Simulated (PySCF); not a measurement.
## Field gradients at the hydrogen positions

Species: C₆H₁₁NOSi.
SMILES with atom numbers: `[CH:1]#[C:2][C@@H:3]([CH3:4])[N:5]([CH3:6])[C:7](=[O:8])[SiH3:9]` (hydrogens: H10 on C1; H11 on C3; H12, H13, H14 on C4; H15, H16, H17 on C6; H18, H19, H20 on Si9)

Geometry (GFN2-xTB, Å), atoms numbered from 1 in this order:
```
atom  x, y, z in Å
C1    -2.9078    0.9665    1.0507
C2    -2.0996    0.1972    0.6169
C3    -1.0973   -0.6937    0.0581
C4    -1.5329   -1.2077   -1.3181
N5     0.2028   -0.0266   -0.0022
C6     0.2880    1.1782   -0.7865
C7     1.2682   -0.6057    0.5920
O8     1.1579   -1.6556    1.2153
Si9    3.0158    0.1829    0.4897
H10   -3.6287    1.6146    1.4521
H11   -0.9552   -1.5439    0.7390
H12   -0.7507   -1.8341   -1.7408
H13   -1.7351   -0.3811   -1.9957
H14   -2.4392   -1.7989   -1.2164
H15    0.4866    0.9583   -1.8406
H16    1.0810    1.8215   -0.4094
H17   -0.6585    1.7154   -0.7100
H18    3.0040    1.4692    1.1936
H19    3.9332   -0.7565    1.1172
H20    3.3623    0.4106   -0.9176
```

Level: PBE0/pcSseg-1 (PySCF, non-relativistic); Q(2H) = 0.00286 b; rigid geometry, the same for H and D, with no vibrational averaging.

Problem. Rank these positions by the coupling χzz of a deuteron there, largest first.
A. H16 (methyl hydrogen)
B. H20 (Si–H hydrogen)
C. H12 (methyl hydrogen)
D. H19 (Si–H hydrogen)
E. H17 (methyl hydrogen)
F. H11 (methine hydrogen)

Solution. C (210 kHz), A (206 kHz), E (198 kHz), F (182 kHz), D (113 kHz), B (107 kHz).

Problem. What are Vzz, η and χzz (234.96 MHz × Q × Vzz) at all hydrogens?

Solution. 
```csv
atom,bonded to,bond length (Å),Vzz (au),η,χzz (kHz)
H10,C1,1.049,0.3963,0.01,266
H11,C3,1.098,0.2706,0.02,182
H12,C4,1.088,0.3126,0.02,210
H13,C4,1.088,0.3118,0.03,210
H14,C4,1.087,0.3142,0.03,211
H15,C6,1.095,0.2949,0.05,198
H16,C6,1.089,0.3059,0.09,206
H17,C6,1.091,0.2949,0.07,198
H18,Si9,1.466,0.1604,0.02,108
H19,Si9,1.455,0.1676,0.01,113
H20,Si9,1.467,0.1598,0.02,107
```

Problem. Average by the element that carries the hydrogen.

Solution. on C: 210 kHz over 8 positions, mean bond length 1.086 Å; on Si: 109 kHz over 3 positions, mean bond length 1.463 Å.

Problem. How does χzz go with the bond length over the 8 C–H bonds?

Solution. A straight-line fit has a slope of -16.0 kHz for each 0.01 Å, with a correlation coefficient of -0.99, over lengths from 1.049 to 1.098 Å. The longer bonds have the smaller couplings here.

Problem. Give the 2H NMR doublet splittings at H19 for a magnetic field along the z, y and x axes of the gradient: 3χ/2, 3χ(1 + η)/4, 3χ(1 − η)/4.

Solution. With |χ| = 112.6 kHz and η = 0.007: 169, 85 and 84 kHz, to first order and without motion.

The structure is a single GFN2-xTB conformer in the gas phase; no vibrational or solvent corrections. GFN2-xTB bond lengths can be off by several hundredths of an ångström, more for odd bonds, and the gradients follow them. With so small a basis the couplings can be 20 % off.

The run behind these numbers computed NMR shieldings as well. On one thread, Arm Neoverse N1 (aarch64), no GPU, shared host with 64 logical CPUs at a one-minute load of 64, this took 1.7 min (with the writing of density and orbital grids) and 1.0 GiB of memory at its peak.
